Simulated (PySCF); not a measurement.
A GIAO shielding run with PySCF 2.14 (density fitting, non-relativistic, gas phase) on SMILES CSC[C@@H]([SiH3])[C@@H](C)CO, C6H16OSSi:

```
$ OMP_NUM_THREADS=1 python probes_run.py task.json out

{"job": {"kind": "nmr", "xc": "PBE0", "basis": "pcSseg-1"}, "charge": 0, "multiplicity": 1}
C      3.264985    -0.908102     0.523672
S      2.463985    -0.605445    -1.075405
C      1.317014     0.747354    -0.615835
C      0.173843     0.331518     0.291596
Si    -0.806850     1.898931     0.798624
C     -0.666859    -0.784551    -0.330304
C     -1.432789    -1.563169     0.734791
C     -1.638630    -0.215330    -1.361289
O     -2.466504     0.722643    -0.706554
H      3.666732     0.025691     0.907122
H      4.068184    -1.613905     0.340170
H      2.551895    -1.335345     1.222861
H      1.923458     1.525637    -0.151215
H      0.954876     1.118495    -1.573667
H      0.615224    -0.072335     1.208483
H     -1.003587     2.816322    -0.324071
H      0.149631     2.598973     1.684247
H     -1.976297     1.621109     1.617085
H      0.001553    -1.477077    -0.858164
H     -2.131544    -0.907715     1.246618
H     -1.989890    -2.380077     0.280355
H     -0.747764    -1.984520     1.467314
H     -2.249256    -1.022279    -1.788565
H     -1.080518     0.263012    -2.176174
H     -2.971827     1.224309    -1.352558
```

Hardware: 1 thread of an Arm Neoverse V1, shared host. The job also computes population analyses, field gradients.

(1) How large is the calculation?

(2) How long does it take, and how much memory does it need?

Results:

(1) 90 electrons, 247 basis functions and 1325 auxiliary functions.

(2) 65 s of wall time, with 14 SCF cycles and 5 response iterations; peak memory 1.1 GiB. Times on a shared host scatter by some tens of per cent.
